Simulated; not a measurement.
Values are calculated unless marked as measured or tabulated.
Charge is removed step by step from the 7s level of neutral roentgenium, starting from [Rn] 5f14 6d10 7s1. Level of theory: scalar-relativistic Kohn-Sham, BLYP, spin-unpolarised, spherical densities, point nucleus (a radial shooting solver on a logarithmic mesh with Libxc functionals).

removed (e)  E - E(0) (eV)  eigenvalue (eV)  E minus straight line (eV)
0                    0.000           -8.419                       0.000
0.125                1.112           -9.383                      -0.436
0.25                 2.344          -10.361                      -0.751
0.375                3.700          -11.352                      -0.942
0.5                  5.181          -12.356                      -1.009
0.625                6.787          -13.373                      -0.950
0.75                 8.522          -14.401                      -0.763
0.875               10.386          -15.441                      -0.447
1                   12.380          -16.492                       0.000

Removing the whole electron costs 12.380 eV by Delta-SCF, against 8.419 eV from minus the eigenvalue at the starting occupation. Slater's transition state (half an electron removed) gives 12.356 eV. Integrating minus the eigenvalue over the occupation (Janak's theorem) gives 12.389 eV. In this scalar-relativistic scheme the density is built from large components alone, so the theorem holds only approximately. The mean slope of the eigenvalue, de/dn, is 8.07 eV per electron.

Timing: 9 timed runs behind this needed 0.29 to 0.31 s of wall time each (median 0.3 s), on one thread (processor not recorded).
